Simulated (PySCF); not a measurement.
Al(H)2(Me)(NH3) (CH8AlN), SMILES N.[CH3][AlH2] (of its parts, which are bonded in the computed structure), neutral, multiplicity 1. Atoms are numbered in the order given.

```xyz
11

Al    -0.7186     0.1103     0.0000
H     -1.5018    -0.1976     1.3681
H     -1.5018    -0.1976    -1.3681
C      0.6005     1.5979     0.0000
H      0.0899     2.5788     0.0000
H      1.2565     1.5952    -0.8909
H      1.2565     1.5952     0.8909
N      0.5461    -1.5483     0.0000
H      1.1538    -1.5677    -0.8246
H      0.0103    -2.4214     0.0000
H      1.1538    -1.5677     0.8246
```
Charge 0, spin multiplicity 1.

The structure is a stationary point at TPSSh-D3(BJ)/def2-SVP.

Method: M06-2X/def2-TZVPD in PySCF.

Symmetry labels are those of the subgroup Cs that the program uses (full group Cs).

Computed valence orbital energies around the gap with their symmetry:
```csv
orbital,symmetry,energy (eV)
HOMO−7,A",-16.73
HOMO−6,A',-16.71
HOMO−5,A',-13.83
HOMO−4,A",-11.63
HOMO−3,A',-11.56
HOMO−2,A',-10.45
HOMO−1,A",-8.39
HOMO,A',-8.28
LUMO,A',-0.40
LUMO+1,A',0.68
LUMO+2,A',0.97
LUMO+3,A",1.20
```
